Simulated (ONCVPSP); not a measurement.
## Before and after: ONCV potential for Pu (Z = 94)

ONCVPSP 4.0.1 input, shortened (lines: element, Z, core and valence counts, functional; n l f; lmax; l rc ep ncon nbas qcut; lloc lpopt rc5 dvloc0; l nproj debl; icmod fcfact rcfact), PW91, scalar-relativistic:

```
  Pu 94.00   13    5  -109134      upf
    1    0    2.00
    2    0    2.00
    2    1    6.00
    3    0    2.00
    3    1    6.00
    3    2   10.00
    4    0    2.00
    4    1    6.00
    4    2   10.00
    4    3   14.00
    5    0    2.00
    5    1    6.00
    5    2   10.00
    5    3    6.00
    6    0    2.00
    6    1    6.00
    7    0    1.75
    7    1    0.25
    3
    0    2.40    0.00    3    7    5.80
    1    2.35    0.00    5    9    6.00
    2    2.55    0.25    4    8    3.70
    3    1.55    0.00    3    7   10.70
    4    4    1.35    4.00
    0    3    2.10
    1    2    1.40
    2    2    0.70
    3    3    0.90
    3    2.50    1.65
```

In the d channel the program set the typed energies aside and used 0.050, 0.750 Ha.

Change: core correction Teter function, fcfact 2.5, rcfact 1.98.

Cutoffs: the cutoffs (Ha) at which the residual kinetic energy of the hardest occupied pseudo-wave falls to 1 and 0.1 mHa per electron; they do not see the model core or the augmentation charge, which bear on the density cutoff. Errors are all-electron minus pseudo energies relative to the spin-unpolarised reference configuration.

What does the change do?

The potential gets neither clearly harder nor softer (44 Ha and 49 Ha → 44 Ha and 49 Ha); of the 4 tests that both files solve, the error grows in 3 and shrinks in 0 by more than 15 % and 0.3 meV (median size 7.6 → 12.0 meV); neither file shows a bound ghost. A model core, the more so a compact one, raises the density cutoff, which this test does not measure.

```csv
quantity,base,changed
"cutoff, loose",44 Ha,44 Ha
"cutoff, tight",49 Ha,49 Ha
bound ghosts,none,none
GHOST(+) flags under 300 eV,s at 179.2 eV,s at 179.2 eV
"error for 5f6 6s2 6p6 7s2 7p0, meV [ΔE -0.73 eV]",+0.6,+0.3
"error for 5f6 6s2 6p6 7s1 7p0, meV [ΔE 5.64 eV]",-4.1,-9.1
"error for 5f6 6s2 6p6 7s0 7p0, meV [ΔE 17.40 eV]",-15,-80
"error for 5f6 6s2 6p6 6d1 7s1 7p0, meV [ΔE 1.82 eV]",-11,-15
s: phases at 2.44 bohr within 0.05 rad from the reference energy up to (Ha; the scan ends near 5),to the end of the scan,to the end of the scan
p: phases at 2.38 bohr within 0.05 rad from the reference energy up to (Ha; the scan ends near 5),to the end of the scan,to the end of the scan
d: phases at 2.59 bohr within 0.05 rad from the reference energy up to (Ha; the scan ends near 5),2.3,2.3
f: phases at 1.57 bohr within 0.05 rad from the reference energy up to (Ha; the scan ends near 5),to the end of the scan,to the end of the scan
"rms error of d²Exc/dni dnj with the model core, mHa",1.49,2.40
```

The phases are scanned on a grid, which can step over a narrow ghost, so a range of agreement may be shorter than given.

Timing: of two timed runs behind this, the shorter took 9.2 s of wall time and the longer 9.5 s, on one thread (processor not recorded).
